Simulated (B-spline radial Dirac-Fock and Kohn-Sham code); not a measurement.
# Form factor and incoherent scattering function of Fr¹⁰⁺

System: Fr¹⁰⁺ in the configuration 1s2 2s2 2p6 3s2 3p6 3d10 4s2 4p6 4d10 4f14 5s2 5p6 5d9.

Input file task.json (cfg lists n, l and occupation; rrms is the nuclear radius in fm):

```json
{"items": [{
  "Z": 87,
  "q": 10,
  "cfg": [[1, 0, 2], [2, 0, 2], [2, 1, 6], [3, 0, 2], [3, 1, 6], [3, 2, 10], [4, 0, 2], [4, 1, 6], [4, 2, 10], [4, 3, 14], [5, 0, 2], [5, 1, 6], [5, 2, 9]],
  "A": 223,
  "rrms": 5.6951,
  "do": ["scatter"],
  "s": [0.0, 0.08, 0.09, 0.1, 0.12, 0.14, 0.17, 0.19, 0.23, 0.27, 0.31, 0.37, 0.43, 0.5, 0.59, 0.69, 0.81, 0.95, 1.11, 1.3, 1.52, 1.78, 2.09],
  "pz": [0, 0.1, 0.2, 0.3, 0.4, 0.5, 0.6, 0.8, 1.0, 1.2, 1.4, 1.6, 1.8, 2.0, 2.5, 3.0, 4.0, 5.0, 7.0, 10.0, 15.0, 20.0, 30.0, 40.0, 60.0, 100.0],
  "hv_scatter": [1000, 2000, 8047.8, 10000, 30000, 100000, 200000, 1000000]
}]}
```

Command: `python xray_run.py task.json out`

The computed values come from an atomic code on a B-spline grid: configuration-average Dirac-Fock orbitals. f₀ is the Fourier transform of the spherical electron density, S the Waller-Hartree incoherent function, and s = sin θ/λ. The electron scattering factor follows from the Mott-Bethe formula f_e = 0.023934 Å⁻¹·(Z − f₀)/s².

| s (Å⁻¹) | f₀ | S | f_e (Å) |
| --- | --- | --- | --- |
| 0 | 77.000 | 0.000 | – |
| 0.08 | 75.988 | 0.880 | 41.181 |
| 0.09 | 75.724 | 1.104 | 33.317 |
| 0.1 | 75.432 | 1.350 | 27.686 |
| 0.12 | 74.766 | 1.902 | 20.335 |
| 0.14 | 73.995 | 2.524 | 15.880 |
| 0.17 | 72.663 | 3.564 | 11.873 |
| 0.19 | 71.670 | 4.310 | 10.163 |
| 0.23 | 69.477 | 5.883 | 7.928 |
| 0.27 | 67.072 | 7.504 | 6.542 |
| 0.31 | 64.534 | 9.127 | 5.595 |
| 0.37 | 60.632 | 11.510 | 4.610 |
| 0.43 | 56.791 | 13.819 | 3.910 |
| 0.5 | 52.573 | 16.438 | 3.296 |
| 0.59 | 47.740 | 19.707 | 2.699 |
| 0.69 | 43.188 | 23.169 | 2.202 |
| 0.81 | 38.676 | 26.962 | 1.763 |
| 0.95 | 34.319 | 30.777 | 1.397 |
| 1.11 | 30.085 | 34.411 | 1.106 |
| 1.3 | 25.799 | 38.055 | 0.867 |
| 1.52 | 21.792 | 41.754 | 0.676 |
| 1.78 | 18.356 | 45.659 | 0.519 |
| 2.09 | 15.721 | 49.784 | 0.391 |

f₀ starts at the number of electrons, 77, and has fallen to half at s ≈ 0.82 Å⁻¹. The sum of ⟨r²⟩ over the electrons is 21.78 bohr². For an ion f_e diverges as s goes to zero, because of the net charge.
